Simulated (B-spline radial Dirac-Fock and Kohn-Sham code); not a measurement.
## Compton profile of Fm

System: neutral fermium in the configuration 1s2 2s2 2p6 3s2 3p6 3d10 4s2 4p6 4d10 4f14 5s2 5p6 5d10 5f11 6s2 6p6 7s2 7p1 (an excited configuration).

Level of theory: the impulse approximation on relativistic Hartree-Fock (Dirac-Fock) wave functions, averaged over the configuration; a B-spline atomic structure program. pz is in atomic units of momentum; subshell profiles are per electron, for a selection of subshells; open shells are spread over both j values by their weights.

| pz | J total | J 2p3/2 | J 3p1/2 | J 5p3/2 | J 7p3/2 |
| --- | --- | --- | --- | --- | --- |
| 0 | 14.06 | 0.0138 | 0.0298 | 0.147 | 1.43 |
| 0.1 | 13.72 | 0.0138 | 0.0298 | 0.147 | 1.41 |
| 0.14 | 13.39 | 0.0138 | 0.0298 | 0.147 | 1.36 |
| 0.2 | 12.74 | 0.0138 | 0.0298 | 0.147 | 1.20 |
| 0.29 | 11.62 | 0.0138 | 0.0298 | 0.147 | 0.835 |
| 0.42 | 10.26 | 0.0138 | 0.0298 | 0.147 | 0.351 |
| 0.59 | 9.296 | 0.0138 | 0.0298 | 0.147 | 0.0772 |
| 0.85 | 8.539 | 0.0138 | 0.0298 | 0.145 | 0.0206 |
| 1.2 | 7.549 | 0.0138 | 0.0298 | 0.141 | 0.0174 |
| 1.7 | 6.393 | 0.0138 | 0.0298 | 0.127 | 0.00570 |
| 2.5 | 5.237 | 0.0138 | 0.0298 | 0.0898 | 0.000983 |
| 3.5 | 3.943 | 0.0138 | 0.0297 | 0.0425 | 0.000815 |
| 5 | 2.588 | 0.0138 | 0.0292 | 0.0135 | 0.000217 |
| 7.2 | 1.797 | 0.0138 | 0.0276 | 0.0111 | 9.12e-05 |
| 10 | 1.213 | 0.0136 | 0.0237 | 0.00420 | 4.28e-05 |
| 15 | 0.6154 | 0.0129 | 0.0139 | 0.00129 | 1.00e-05 |
| 21 | 0.3216 | 0.0112 | 0.00513 | 0.000684 | 5.65e-06 |
| 30 | 0.1459 | 0.00791 | 0.00127 | 0.000109 | < 1e-6 |
| 42 | 0.06298 | 0.00410 | 0.00105 | 8.53e-05 | < 1e-6 |
| 61 | 0.02288 | 0.00123 | 0.000624 | 3.46e-05 | < 1e-6 |
| 87 | 0.008721 | 0.000249 | 0.000203 | 6.93e-06 | < 1e-6 |

J(0) = 14.06. The 7s1/2 subshell gives the largest part, 22 %.

Mean momentum ⟨p⟩ by subshell (a.u.): 1s1/2 132, 2s1/2 46.8, 2p1/2 60.3, 2p3/2 45.6, 3s1/2 22.8, 3p1/2 27.1, 3p3/2 22.7, 3d3/2 27.3, 3d5/2 26.0, 4s1/2 12.3, 4p1/2 13.8, 4p3/2 12.1, 4d3/2 13.6, 4d5/2 13.1, 4f5/2 14.5, 4f7/2 14.3, 5s1/2 6.34, 5p1/2 6.84, 5p3/2 5.98, 5d3/2 6.15, 5d5/2 5.90, 5f5/2 4.94, 5f7/2 4.79, 6s1/2 2.68, 6p1/2 2.72, 6p3/2 2.19, 7s1/2 0.699, 7p1/2 0.600, 7p3/2 0.511.

Values without a named source are computed, but for edge energies of neutral atoms, which are taken from tables.
